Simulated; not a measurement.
Species: the fluorine ion F2+. Configuration: [He] 2s2 2p3.

Method: non-relativistic Kohn-Sham, SCAN, spin-polarised, spherical densities, point nucleus; open shells are filled with parallel spins first; meta-GGA in the generalised Kohn-Sham scheme; computed with a radial shooting solver on a logarithmic mesh with Libxc functionals.

Energy parts (Ry):
total: -195.62506
kinetic: 195.28159
electron-nucleus: -447.69254
Hartree: 75.59461
exchange-correlation: -18.80872

Orbitals (lengths in bohr, moments of r in powers of bohr; <r^-3> diverges for s and p1/2; r(90%) holds 90 % of the orbital's charge):
| orbital | occ. | eigenvalue (Ry) | <r^2> | <r^-3> | r(90%) |
|---|---|---|---|---|---|
| 1s up | 1 | -52.65545 | 0.04220 | - | 0.316 |
| 1s down | 1 | -52.37272 | 0.04155 | - | 0.314 |
| 2s up | 1 | -5.35688 | 0.9746 | - | 1.42 |
| 2s down | 1 | -4.65730 | 1.064 | - | 1.49 |
| 2p up | 3 | -3.88619 | 0.9572 | 10.74 | 1.46 |

The highest occupied level is 2p up at -52.874 eV. The spin density at the nucleus is -0.017 e/bohr^3 (1s -1.726, 2s 1.709), a Fermi contact field of -0.908 T. Summed over all electrons, <r^2> = 4.994 bohr^2, which gives a Langevin (diamagnetic) susceptibility term of -3.96 x 10^-6 cm^3/mol. Spin moment in Bohr magnetons: 3. For comparison, the ionisation energy in NIST's Atomic Spectra Database is 62.708 eV (semi-empirical). In exact Kohn-Sham theory the highest level is minus the ionisation energy, but local and semilocal functionals leave it too shallow, through self-interaction and a potential that decays too fast; potentials with the right tail come closer.

Empty levels of this run are not shown, since the potential may be unsettled where no density lies.

Run time: the run behind this took 0.27 s of wall time on one thread (processor not recorded).
